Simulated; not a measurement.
Species: Ra II. Configuration: [Rn] 7s1.

Calculated with a radial shooting solver on a logarithmic mesh with Libxc functionals: non-relativistic Kohn-Sham, PBEsol, spin-polarised, spherical densities, point nucleus; open shells are filled with parallel spins first (spin-orbit coupling, left out, can overturn this in heavy ions); relativity is left out, which matters for an element this heavy.

Energy parts (hartree):
| part | energy |
|---|---|
| total | -23093.0467 |
| kinetic | 23087.7003 |
| electron-nucleus | -54809.2729 |
| Hartree | 9028.6379 |
| exchange-correlation | -400.1120 |

Orbitals (lengths in bohr, moments of r in powers of bohr):
\begin{tabular}{lrrrr}
orbital & occ. & eigenvalue (hartree) & <r^4> & <r> \\ \hline
1s up & 1 & -3364.111 & 3.926e-07 & 0.01719 \\
1s down & 1 & -3364.111 & 3.926e-07 & 0.01719 \\
2s up & 1 & -577.4412 & 0.00006193 & 0.07209 \\
2s down & 1 & -577.4411 & 0.00006193 & 0.07209 \\
2p up & 3 & -557.7484 & 0.00003849 & 0.06082 \\
2p down & 3 & -557.7483 & 0.00003849 & 0.06082 \\
3s up & 1 & -142.8562 & 0.002025 & 0.1802 \\
3s down & 1 & -142.8561 & 0.002025 & 0.1802 \\
3p up & 3 & -133.3188 & 0.001766 & 0.1711 \\
3p down & 3 & -133.3186 & 0.001766 & 0.1711 \\
3d up & 5 & -115.4910 & 0.001140 & 0.1485 \\
3d down & 5 & -115.4909 & 0.001140 & 0.1485 \\
4s up & 1 & -34.74447 & 0.04088 & 0.3882 \\
4s down & 1 & -34.74428 & 0.04088 & 0.3882 \\
4p up & 3 & -30.42715 & 0.04260 & 0.3887 \\
4p down & 3 & -30.42696 & 0.04259 & 0.3887 \\
4d up & 5 & -22.40186 & 0.04588 & 0.3875 \\
4d down & 5 & -22.40166 & 0.04588 & 0.3875 \\
4f up & 7 & -11.36456 & 0.05241 & 0.3806 \\
4f down & 7 & -11.36435 & 0.05241 & 0.3806 \\
5s up & 1 & -7.33437 & 0.7957 & 0.8206 \\
5s down & 1 & -7.33389 & 0.7955 & 0.8206 \\
5p up & 3 & -5.73995 & 1.001 & 0.8626 \\
5p down & 3 & -5.73941 & 1.000 & 0.8626 \\
5d up & 5 & -3.00990 & 1.862 & 0.9850 \\
5d down & 5 & -3.00910 & 1.861 & 0.9849 \\
6s up & 1 & -1.23880 & 22.39 & 1.877 \\
6s down & 1 & -1.23637 & 22.12 & 1.874 \\
6p up & 3 & -0.82268 & 39.67 & 2.138 \\
6p down & 3 & -0.81868 & 38.46 & 2.127 \\
7s up & 1 & -0.26727 & 849.9 & 4.683 \\
\end{tabular}

The highest occupied level is 7s up at -7.273 eV. The spin density at the nucleus is 8.382 e/bohr^3 (1s 0.019, 2s 0.005, 3s 0.002, 4s -0.004, 5s -0.010, 6s -0.153, 7s 8.522). Summed over all electrons, <r^2> = 86.51 bohr^2, which gives a Langevin (diamagnetic) susceptibility term of -68.5 x 10^-6 cm^3/mol. The electron density at the nucleus is 4.908e+05 e/bohr^3. Spin moment in Bohr magnetons: 1.

The calculation behind this needed 0.34 s of wall time on one thread (processor not recorded).
